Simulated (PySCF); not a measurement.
**Working out the ionisation energy of Tl**

Tl [Xe] 4f14 5d10 6s2 6p1 (2P) → Tl⁺ [Xe] 4f14 5d10 6s2 (1S). Calculation: PySCF 2.14, in x2c-TZVPPall with one added diffuse shell each of s, p, d, f type (12s8p7d4f, 99 functions); scalar relativity by spin-free X2C-1e. Frozen: [Kr] 4d10 4f14. Energies in hartree (1 hartree = 27.21139 eV):

```tsv
part	Tl (lower)	Tl⁺ (upper)
UHF	-20243.515766	-20243.332013
CCSD correlation	-0.458664	-0.449026
(T)	-0.011093	-0.010242
```

Problem. What does Hartree-Fock give?

Solution. (-20243.332013) − (-20243.515766) = 0.183753 hartree = 5.000 eV.

Problem. What do CCSD and CCSD(T) give?

Solution. The CCSD correlation energies differ by 0.009638 hartree = 0.262 eV and the triples by 0.000851 hartree = 0.023 eV, so CCSD gives 5.262 eV and CCSD(T) 5.285 eV.

Measured between the centres of the two terms (NIST): 5.464 eV, so CCSD(T) (valence and next inner shell) is off by -0.179 eV.

What remains against the reference includes basis incompleteness, the frozen core and higher excitations.
